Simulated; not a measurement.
Species: prop-2-enylboronic acid, C3H7BO2, net charge 0, singlet state. SMILES: OB(O)CC=C

Atoms: C1, C2, C3, B4, O5, O6, H7, H8, H9, H10, H11, H12, H13. Bonds: C1-C2, C1-H7, C1-H8, C2-C3, C2-H9, C3-B4, C3-H10, C3-H11, B4-O5, B4-O6, O5-H12, O6-H13.

Selected optimised bond lengths (Å) and angles (degrees) of the conformer with both O-H bonds anti to the B-C bond (boronic acids usually prefer one syn and one anti), at several levels: HF/def2-TZVP with the program; SVWN5/def2-TZVP with the program; PBE/def2-TZVP with the program.

```csv
coordinate,HF/def2-TZVP,SVWN5/def2-TZVP,PBE/def2-TZVP
C1-C2,1.316,1.327,1.337
C1-H7,1.075,1.093,1.091
C1-H8,1.076,1.096,1.093
C2-C3,1.502,1.479,1.501
C2-H9,1.077,1.099,1.096
C3-B4,1.584,1.565,1.586
C3-H10,1.084,1.103,1.100
C3-H11,1.092,1.111,1.108
C2-C1-H7,121.3,121.7,121.5
C2-C1-H8,121.8,121.1,121.6
H7-C1-H8,116.8,117.2,117.0
C1-C2-C3,125.3,125.1,125.3
C1-C2-H9,118.8,119.1,118.9
```
